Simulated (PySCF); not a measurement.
Telling isomers of C8H12NP apart by NMR

PySCF 2.14.0 with density-fitted response routines calculation with GFN2-xTB geometry and shieldings: GIAO PBE0/pcSseg-1; no solvent model, averaged over atoms made equivalent by symmetry, fast rotation or ring inversion, non-relativistic, a single conformation.

δ = σ(ref) − σ, references computed at the same level: TMS for ¹H (σ = 31.72 ppm) and ¹³C (σ = 186.93 ppm). Splittings of carbon signals by F and P are missing where no couplings were computed. Where no couplings were computed, multiplicities follow the n + 1 count of equivalent neighbours, and m marks all less simple cases (inequivalent or close neighbours, rings, F or P nearby). Shifts are as computed. Against solution values, carbons near 30 ppm lie about +3 ppm off and those near 130 ppm about +5 ppm. Of 1211 compounds with measured shifts, 218 miss one by over three times the rms of a fit or turn the order of signals round; such compounds aren't used in these exercises. OH and NH positions are gas-phase values without hydrogen bonding to other molecules.

(1) Tabulate the signals of `Cc1ccpcc1N(C)C`, `CC(C)(C)c1cpccn1`, `Cc1ccpc(N(C)C)c1`, `C#C[P@@]1(=N)C[C@@H](C)[C@@H]1C=C` and their relative energies.

(2) What is the quickest way to tell Cc1ccpcc1N(C)C from CC(C)(C)c1cpccn1?

(3) What is the quickest way to tell Cc1ccpc(N(C)C)c1 from C#C[P@@]1(=N)C[C@@H](C)[C@@H]1C=C?

(4) What is the quickest way to tell Cc1ccpcc1N(C)C from C#C[P@@]1(=N)C[C@@H](C)[C@@H]1C=C?

## Answers

(1) 
```json
{"SMILES": "Cc1ccpcc1N(C)C", "carbon types": "2×C 3×CH 3×CH3", "δC": "161.7, 158.0, 151.0, 143.1, 140.1, 45.1, 22.6", "δH": "8.75 (m, 1H), 8.49 (m, 1H), 8.17 (m, 1H), 2.77 (s, 6H), 2.60 (s, 3H)", "E rel. (kcal/mol)": "7.9"}
{"SMILES": "CC(C)(C)c1cpccn1", "carbon types": "2×C 3×CH 3×CH3", "δC": "176.2, 156.3, 154.4, 152.3, 41.8, 32.6", "δH": "9.37 (m, 1H), 9.24 (m, 1H), 8.67 (m, 1H), 1.42 (s, 9H)", "E rel. (kcal/mol)": "0.0"}
{"SMILES": "Cc1ccpc(N(C)C)c1", "carbon types": "2×C 3×CH 3×CH3", "δC": "182.7, 163.0, 145.8, 128.7, 117.1, 44.0, 27.0", "δH": "8.82 (m, 1H), 7.41 (m, 1H), 6.80 (m, 1H), 3.28 (s, 6H), 2.58 (s, 3H)", "E rel. (kcal/mol)": "4.2"}
{"SMILES": "C#C[P@@]1(=N)C[C@@H](C)[C@@H]1C=C", "carbon types": "1×C 4×CH 2×CH2 1×CH3", "δC": "143.7, 122.6, 96.7, 87.9, 64.0, 50.1, 36.8, 23.7", "δH": "6.86 (m, 1H), 5.41 (m, 1H), 5.32 (m, 1H), 2.77 (m, 1H), 2.54 (m, 1H), 2.47 (m, 1H), 2.32 (m, 1H), 2.02 (m, 1H), 1.26 (d, 3H), 1.02 (br s, 1H)", "E rel. (kcal/mol)": "78.5"}
```

Energies are electronic energies at PBE0/pcSseg-1 on these geometries, without zero-point or thermal terms, each for the one conformer computed, which needn't be the lowest.

(2) Count the carbon signals: 7 against 6. The first has a substituted aromatic carbon (C) at 140.1 ppm, the second a quaternary sp3 carbon on an aromatic ring (C) at 41.8 ppm. Their most deshielded carbons lie at 161.7 and 176.2 ppm. In the proton spectra the most deshielded non-exchanging signals are 8.75 (m, 1H) and 9.37 (m, 1H).

(3) Count the carbon signals: 7 against 8. The first has an aromatic carbon bearing nitrogen (C) at 182.7 ppm, the second a terminal =CH2 carbon at 122.6 ppm. Their most deshielded carbons lie at 182.7 and 143.7 ppm. In the proton spectra the most deshielded non-exchanging signals are 8.82 (m, 1H) and 6.86 (m, 1H).

(4) Count the carbon signals: 7 against 8. The first has an aromatic carbon bearing nitrogen (C) at 161.7 ppm, the second a terminal =CH2 carbon at 122.6 ppm. Their most deshielded carbons lie at 161.7 and 143.7 ppm. In the proton spectra the most deshielded non-exchanging signals are 8.75 (m, 1H) and 6.86 (m, 1H).

Cost: 4 timed runs behind this (PBE0/pcSseg-1 NMR shielding; inputs of 22 atoms) needed 55 s to 3.7 min of wall time each, on one thread of Arm Neoverse V1 (where recorded). Some hosts were shared, so the times are rough.
